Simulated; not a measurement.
Kinetic energies: the exact non-interacting value of the Kohn-Sham orbitals and orbital-free approximations, as 100 (|E| - |E exact|)/|E exact|, negative where the magnitude is too small. Species: Ra+ [Rn] 7s1; Ra [Rn] 7s2; H 1s1; Re29+ [Kr] 4d10; P [Ne] 3s2 3p3. Method: non-relativistic Kohn-Sham, LDA (Slater exchange, Perdew-Wang correlation), spin-polarised, spherical densities, point nucleus; computed with a radial shooting solver on a logarithmic mesh with Libxc functionals. Every spin shell is full or empty, so the densities are truly spherical. Functionals are evaluated on that one density, not self-consistently.

functional           Ra+       Ra         H    Re29+        P
exact (hartree)  23081.7  23081.9  0.466675  15371.8  339.244
Thomas-Fermi       -4.46    -4.46     -9.01    -4.93    -7.39
von Weizsacker    -65.74   -65.74     0.00   -62.55   -38.24
TF + vW           +29.80   +29.80    +90.99   +32.52   +54.38
TF + vW/5          +2.39    +2.39    +10.99    +2.56    +4.97
APBEK              +0.06    +0.06     +1.53    -0.03    +0.29
revAPBEK           +0.19    +0.19     +2.42    +0.12    +0.66
Perdew 92          -0.65    -0.65     +2.12    -0.76    -0.51
Thakkar            -0.79    -0.79     +1.89    -0.81    -0.03
Pearson            -0.80    -0.80     -2.89    -0.97    -1.61
LKT               +15.35   +15.35    +61.68   +16.94   +31.24
DePristo-Kress     -0.19    -0.19     +2.12    -0.26    +0.05

Run times: 5 timed runs behind this took 0.1 to 0.47 s of wall time each (median 0.26 s), on one thread (processor not recorded).
